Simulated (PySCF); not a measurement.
Job file and geometry (Å, from GFN2-xTB) of an NMR shielding run on `InChI=1S/C5H8GeO2/c6-8-5-2-1-3(7)4(2)5/h2,4-5H,1H2,6H3/t2-,4-,5+/m0/s1`, GIAO PBE0/pcSseg-1 NMR shielding, non-relativistic, gas phase (PySCF 2.14.0, density-fitted response routines); density fitting, a coarse starting grid and PySCF grid level 2 are the driver's defaults:

```
$ OMP_NUM_THREADS=1 python probes_run.py task.json out

{"job": {"kind": "nmr", "xc": "PBE0", "basis": "pcSseg-1"}, "charge": 0, "multiplicity": 1}
O     -3.200767     0.623186     0.802359
C     -2.165343     0.167533     0.412014
C     -1.779485    -1.182685    -0.197553
C     -0.393899    -0.599238    -0.460250
C      0.214799    -0.214679     0.837207
O      1.514231     0.214149     0.928956
Ge     2.589331     0.765913    -0.348618
C     -0.807067     0.717673     0.189512
H     -1.820834    -2.049506     0.460950
H     -2.359676    -1.386336    -1.095678
H      0.190397    -0.742203    -1.355800
H     -0.068598    -0.745505     1.742356
H      2.949552    -0.388915    -1.243076
H      3.725376     1.233697     0.485214
H      1.937841     1.854988    -1.154408
H     -0.533457     1.740872    -0.014595
```

Problem. What does the program print?

Solution. 
```
coarse grid: 63456 points
cycle   1  E = -2421.5982668696  dE =  9.299e-01  |g| = 1.286e+00  |ddm| = 3.846e+00
cycle   2  E = -2421.0507491266  dE =  5.475e-01  |g| = 2.115e+00  |ddm| = 2.978e+00
cycle   3  E = -2421.7852131024  dE = -7.345e-01  |g| = 4.108e-01  |ddm| = 2.429e+00
cycle   4  E = -2421.8141815043  dE = -2.897e-02  |g| = 1.049e-01  |ddm| = 3.731e-01
cycle   5  E = -2421.8155280664  dE = -1.347e-03  |g| = 4.389e-02  |ddm| = 9.829e-02
cycle   6  E = -2421.8158691910  dE = -3.411e-04  |g| = 8.132e-03  |ddm| = 4.243e-02
cycle   7  E = -2421.8158807440  dE = -1.155e-05  |g| = 1.483e-03  |ddm| = 8.292e-03
cycle   8  E = -2421.8158811847  dE = -4.407e-07  |g| = 5.967e-04  |ddm| = 2.092e-03
final grid: 134472 points
cycle   9  E = -2421.8158909668  dE =  1.819e-08  |g| = 9.015e-04  |ddm| = 2.390e-03
cycle  10  E = -2421.8158906476  dE =  3.192e-07  |g| = 1.587e-03  |ddm| = 1.927e-03
cycle  11  E = -2421.8158911245  dE = -4.770e-07  |g| = 2.223e-04  |ddm| = 1.310e-03
cycle  12  E = -2421.8158911345  dE = -9.936e-09  |g| = 1.250e-05  |ddm| = 1.943e-04
cycle  13  E = -2421.8158911345  dE = -2.819e-11  |g| = 7.522e-06  |ddm| = 2.084e-05
converged SCF energy = -2421.8158911345

GIAO shielding tensors (ppm)
atom      isotropic    diamagn.    paramagn.     s11        s22        s33       span
  0 O     -273.324     394.837    -668.161   -736.345   -391.291    307.663   1044.008
  1 C       -9.121     251.928    -261.049   -113.069    -13.133     98.838    211.907
  2 C      138.184     254.631    -116.447    109.555    151.721    153.275     43.720
  3 C      168.456     253.308     -84.853    140.261    167.745    197.362     57.101
  4 C      116.872     243.884    -127.011     76.482     93.262    180.873    104.391
  5 O      321.404     400.473     -79.069    284.378    326.697    353.136     68.758
  6 Ge    1427.111    2756.653   -1329.542   1302.729   1347.470   1631.135    328.406
  7 C      136.206     254.088    -117.882     70.981    116.898    220.739    149.758
  8 H       29.563      29.405       0.157     25.130     27.358     36.200     11.071
  9 H       28.846      29.228      -0.383     25.004     26.611     34.922      9.919
 10 H       29.410      33.360      -3.949     23.533     30.080     34.617     11.084
 11 H       27.811      30.544      -2.733     21.224     27.472     34.736     13.512
 12 H       26.859      29.013      -2.155     20.065     22.966     37.544     17.479
 13 H       27.218      28.409      -1.191     19.907     22.627     39.121     19.213
 14 H       26.948      29.421      -2.473     19.717     24.266     36.860     17.143
 15 H       29.302      33.305      -4.002     23.673     27.980     36.254     12.581
```

Relativistic effects, spin–orbit coupling among them, are left out; they matter for Ge and for the light atoms bonded to it.

Size and cost of the density-fitted run: 200 basis functions, 80 s wall time on 1 thread of an Arm Neoverse N1, shared host; peak memory 1 GiB.
